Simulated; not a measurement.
A set of 12 reactions (germylene extrusion), with CCSD(T)/CBS values in kJ/mol:

| reaction | ΔE |
| --- | --- |
| `[F][GeH]([Cl])[GeH3]` → `[F][Ge][Cl]` + GeH₄ | 69.6 |
| `C=[C](S)[GeH3]` → `[GeH2]` + `C=CS` | 164.2 |
| `[F][GeH]([Cl])[GeH3]` → `[Cl][GeH3]` + `[F][GeH]` | 154.8 |
| `C=C[CH2][Ge]([CH3])([F])[O]C` → `C[O][Ge][F]` + `C=CCC` | 75.4 |
| `[NH2][Ge]([NH2])([OH])[F]` → `NN` + `[OH][Ge][F]` | 264.9 |
| `C[O][GeH]([OH])[OH]` → `C[O][GeH]` + `OO` | 533.8 |
| `S[CH2][GeH2][Cl]` → `[Cl][GeH]` + CH₃SH | 108.6 |
| `[NH2][Ge]([NH2])([OH])[F]` → `[NH2][Ge][F]` + `NO` | 346.2 |
| `[NH2][Ge]([NH2])([OH])[F]` → `[NH2][Ge][NH2]` + `OF` | 597.8 |
| `N[SiH2][GeH2][SH]` → `N[SiH3]` + `[SH][GeH]` | 112.4 |
| `[CH3][GeH2][CH2]Cl` → `CCCl` + `[GeH2]` | 176.1 |
| `C[O][GeH]([OH])[OH]` → `C[O][Ge][OH]` + H₂O | 75.7 |

Isolated molecules relaxed with PBE0-D4/def2-TZVP; ΔE leaves out vibrations. CCSD(T)/CBS is the MP2 limit (def2-TZVPP, def2-QZVPP) plus CCSD(T) − MP2 in def2-TZVPP, frozen cores. This one scheme is used for every species. DFT in def2-TZVPP. B3LYP here is the variant with VWN-RPA as its local correlation; programs differ in this. For Ge outer-core shells are correlated without core-valence functions, which leaves a few kJ/mol of doubt a bond. Scalar relativity is left out up to krypton. One conformer a species, not always the lowest.

Task: Give the mean, mean absolute and largest difference (level minus CCSD(T)/CBS, kJ/mol) for: r2SCAN-D4, ωB97X-V, ωB97M-V, PBE, r2SCAN, PBE0, B3LYP, MP2/def2-TZVPP, CCSD(T)/def2-TZVPP, MP2/def2-QZVPP, SCS-MP2/def2-QZVPP, HF/CBS(def2), MP2/CBS(def2), CCSD/CBS(def2). (Estimate.)

Result: the program gave:
| level | mean | mean absolute | largest |
| --- | --- | --- | --- |
| r2SCAN-D4 | 3.4 | 6.6 | 14.2 |
| ωB97X-V | 1.0 | 5.2 | 14.6 |
| ωB97M-V | -12.9 | 12.9 | -19.4 |
| PBE | -31.4 | 31.4 | -63.0 |
| r2SCAN | 1.0 | 6.0 | 12.1 |
| PBE0 | -9.3 | 10.7 | -22.6 |
| B3LYP | -39.9 | 39.9 | -50.6 |
| MP2/def2-TZVPP | 26.6 | 26.6 | 41.2 |
| CCSD(T)/def2-TZVPP | 8.7 | 8.7 | 16.6 |
| MP2/def2-QZVPP | 21.2 | 21.2 | 37.8 |
| SCS-MP2/def2-QZVPP | 7.5 | 7.7 | 20.4 |
| HF/CBS(def2) | -9.8 | 23.8 | -43.3 |
| MP2/CBS(def2) | 17.9 | 17.9 | 34.3 |
| CCSD/CBS(def2) | -1.3 | 3.4 | -7.4 |

The largest T1 diagnostic in the set is 0.016, for `C[O][GeH]` (customary mark 0.02).

CCSD(T)/CBS is a level of theory with its own doubt, and the functionals carry their triple-zeta basis error, so these figures describe this set and don't rank the functionals.

Wall-clock times of runs on species here (3 to 19 atoms): PBE0-D4/def2-TZVPP single point (31 runs), 0.2 to 5.5 s each on 2 to 6 threads, plus one NVIDIA H100 GPU for one of the runs; wB97X-V/def2-TZVPP single point (31 runs), 0.5 to 9.5 s each on 2 to 6 threads, plus one NVIDIA H100 GPU for one of the runs; PBE0-D4/def2-TZVP relaxation (31 runs), 0.8 to 53 s each on 2 to 6 threads, plus one NVIDIA H100 GPU for one of the runs; PBE0-D4/def2-TZVP vibrational analysis (27 runs), 0.8 s to 3.4 min each on 2 to 4 threads. They ran on various AMD EPYC, Arm Neoverse and Intel Xeon processors (where recorded). Some hosts and some GPUs were shared, and the program was a development build.
